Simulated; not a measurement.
C4H13OSi2, charge +1, singlet, geometry from GFN2-xTB (a state made from the parent by changing its charge); HF/STO-3G.

The program was given this input:
Input:
```yaml
crystal:
  periodic: [false, false, false]
  atoms:
    - {symbol: C, position_ang: [2.86515613, -0.96154363, 0.61130205]}
    - {symbol: Si, position_ang: [1.55035669, 0.17095118, -0.10480136]}
    - {symbol: C, position_ang: [1.87778186, 1.70436206, -1.13878481]}
    - {symbol: O, position_ang: [0.06605082, -0.19759096, 0.18624518]}
    - {symbol: Si, position_ang: [-1.62845232, -0.52782508, 0.44122636]}
    - {symbol: C, position_ang: [-2.31400278, 1.12660654, 1.04837335]}
    - {symbol: C, position_ang: [-2.22017945, -1.06852531, -1.27129565]}
    - {symbol: H, position_ang: [3.31049285, -0.53127624, 1.50783718]}
    - {symbol: H, position_ang: [2.44733487, -1.93069133, 0.88608136]}
    - {symbol: H, position_ang: [3.67770529, -1.13097146, -0.09361661]}
    - {symbol: H, position_ang: [1.01215334, 2.36732624, -1.15514938]}
    - {symbol: H, position_ang: [2.10906473, 1.44260372, -2.17092771]}
    - {symbol: H, position_ang: [2.72803022, 2.26995542, -0.76051092]}
    - {symbol: H, position_ang: [-1.51844973, -1.58093673, 1.44480244]}
    - {symbol: H, position_ang: [-3.35720140, 1.02680467, 1.33288060]}
    - {symbol: H, position_ang: [-2.26377103, 1.89653478, 0.28089414]}
    - {symbol: H, position_ang: [-1.77712957, 1.49405564, 1.91964961]}
    - {symbol: H, position_ang: [-3.26413024, -1.36553785, -1.23888408]}
    - {symbol: H, position_ang: [-2.13621373, -0.26793822, -2.00360067]}
    - {symbol: H, position_ang: [-1.65548810, -1.91836414, -1.64693723]}
basis:
  gaussian:
    orbitals: STO-3G
hamiltonian:
  xc: hf
total_charge: 1
accuracy: high
```

The log (banner, timings and long lists left out):

```
Functional definition: HF
1253 factors; integrals over basis functions are off by at most 1.1e-8 eV
mean field evaluation 1: about -21825.9045 eV, gradient 3.0e1 eV
mean field evaluation 2: about -21826.1050 eV, gradient 2.9e1 eV
mean field evaluation 4: about -21829.3834 eV, gradient 2.3e0 eV
mean field evaluation 8: about -21829.4080 eV, gradient 3.3e-2 eV
mean field -21829.40805288 eV, -802.2159494391 hartree, gradient 1.6e-8 eV, S^2 0.000000; 0 other end points of the search recorded, 0 dependent functions left out
reference -21829.40805288 eV, -802.2159494391 hartree; 36, 36 occupied and 20, 20 virtual orbitals, 1253 factors
Total energy: -21829.40805288 eV, -802.2159494391 hartree
```
